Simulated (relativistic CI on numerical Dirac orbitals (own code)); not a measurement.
# Sensitivity of the levels of Cn C to α and to the nuclear radius

Computed by Dirac-Coulomb-Breit CI, separate exchange-only KLI orbitals for each configuration, derivatives by finite differences, unscaled Slater integrals, QED left out (own radial code, finite nucleus).

Configuration list (outside the closed core [Ne]): 3s2 3p, 3s2 3d, 3s 3p2, 3p3, 3s 3p 3d, 3p 3d2, 3s 3d2, 3p2 3d. Levels of other configurations are missing.

With x = (α/α₀)² − 1 an excitation energy changes as ω = ω₀ + qx; K = 2q/ω₀ is the relative enhancement. Terms are leading LS components, so labels can repeat. The field-shift factor is F = δν/δ⟨r²⟩ for the transition from the lowest level.

Lowest level 3s2 3p 2P°_1/2.

| Level | ω₀ (cm⁻¹) | q (cm⁻¹) | K | F (GHz/fm²) |
| --- | --- | --- | --- | --- |
| 3s 3p2 4P_1/2 | 2799533 | 210100 | 0.15 | -284000 |
| 3s2 3p 2P°_3/2 | 24455114 | 4.351e+07 | 3.56 | -85100 |
| 3s 3p2 4P_3/2 | 26768679 | 4.356e+07 | 3.25 | -358000 |
| 3s 3p2 2D_5/2 | 27033358 | 4.355e+07 | 3.22 | -366000 |
| 3s2 3d 2D_3/2 | 27187573 | 4.362e+07 | 3.21 | -254000 |
| 3s 3p2 2P_1/2 | 27458873 | 4.36e+07 | 3.18 | -366000 |
| 3s2 3d 2D_3/2 | 27856504 | 4.379e+07 | 3.14 | -204000 |
| 3s 3p 3d 4F°_3/2 | 29649101 | 4.376e+07 | 2.95 | -376000 |
| 3s 3p 3d 2F°_5/2 | 29933523 | 4.381e+07 | 2.93 | -365000 |
| 3p3 2P°_3/2 | 30038230 | 4.383e+07 | 2.92 | -529000 |
| 3s 3p 3d 4D°_1/2 | 30372574 | 4.402e+07 | 2.9 | -365000 |
| 3s 3p 3d 2P°_3/2 | 30625252 | 4.402e+07 | 2.87 | -471000 |
| 3s2 3d 2D_5/2 | 31991768 | 4.858e+07 | 3.04 | -83500 |
| 3p2 3d 2D_3/2 | 32992051 | 4.408e+07 | 2.67 | -647000 |
| 3s 3p 3d 4P°_5/2 | 34352346 | 4.859e+07 | 2.83 | -363000 |
| 3s 3p 3d 2F°_7/2 | 34579899 | 4.862e+07 | 2.81 | -364000 |
| 3s 3p 3d 2F°_5/2 | 34732673 | 4.87e+07 | 2.8 | -364000 |
| 3s 3p 3d 2P°_3/2 | 34766073 | 4.87e+07 | 2.8 | -366000 |
| 3p2 3d 2D_5/2 | 37659445 | 4.889e+07 | 2.6 | -646000 |
| 3s 3p2 4P_5/2 | 51386469 | 8.717e+07 | 3.39 | -449000 |
| 3s 3p2 2S_1/2 | 51918883 | 8.721e+07 | 3.36 | -449000 |
| 3s 3p2 2P_3/2 | 52015777 | 8.718e+07 | 3.35 | -449000 |
| 3p3 2D°_5/2 | 54162343 | 8.733e+07 | 3.22 | -548000 |

At this charge energies of transitions that change n are usually good to better than 1 %, and those within a shell (Δn = 0) to a few per cent.
